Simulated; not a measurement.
Reactions of CH₅NSZn, SMILES `C[S][Zn][NH2]`.

Isolated molecules relaxed with PBE0-D4/def2-TZVP; ΔE leaves out vibrations. CCSD(T)/CBS is the MP2 limit (def2-TZVPP, def2-QZVPP) plus CCSD(T) − MP2 in def2-TZVPP, frozen cores. Elements past krypton have def2 core potentials. For Br, Ge, Hf, Sn, Te outer-core shells are correlated without core-valence functions, which leaves a few kJ/mol of doubt a bond. Scalar relativity is left out up to krypton. One conformer a species, not always the lowest. Close contacts that the SMILES don't draw, and that count in the energies: Br···B 2.32 Å in `BCBr`.

(1) Order these by ΔE at CCSD(T)/CBS, lowest first. (Estimate.)
A. `C[S][Zn][NH2]` + `C=COC=O` → `C=COC(C)=O` + `[NH2][Zn][SH]`
B. `C[S][Zn][NH2]` + `CC(C)C(C)C` → `C[S][Zn][CH](C)C` + `CC(C)N`
C. `C[S][Zn][NH2]` + `C[O][GeH]([SH])[Cl]` → `C[O][GeH]([Cl])[S]C` + `[NH2][Zn][SH]`
D. `C[S][Zn][NH2]` + `[Cl][Hf]([Cl])([Cl])[Br]` → `C[S][Zn][Br]` + `[NH2][Hf]([Cl])([Cl])[Cl]`
E. `C[S][Zn][NH2]` + `[OH][SnH3]` → `[NH2][Zn][OH]` + `C[S][SnH3]`
F. `C[S][Zn][NH2]` + `BCBr` → `C[S][ZnH]` + `NBCBr`
G. `C[S][Zn][NH2]` + `N=C(S)[TeH]` → `C[S][Zn][SH]` + `N=C(N)[TeH]`

Largest T1 diagnostic: 0.017, for `[NH2][Zn][OH]`.

## Answers

(1) F (-1.25 eV), G (-1.07 eV), A (-0.71 eV), D (-0.53 eV), C (-0.18 eV), E (+0.02 eV), B (+0.84 eV).

Wall times of runs on species here (5 to 20 atoms): PBE0-D4/def2-TZVPP single point (21 runs), 0.8 to 6.5 s each on 2 to 4 threads, plus one NVIDIA H100 GPU for 3 of the runs; CCSD(T)/def2-QZVPP single point, 1.9 min on 4 threads. They ran on various AMD EPYC, Arm Neoverse and Intel Xeon processors (where recorded). Some hosts and some GPUs were shared with other jobs. The program was a development build.
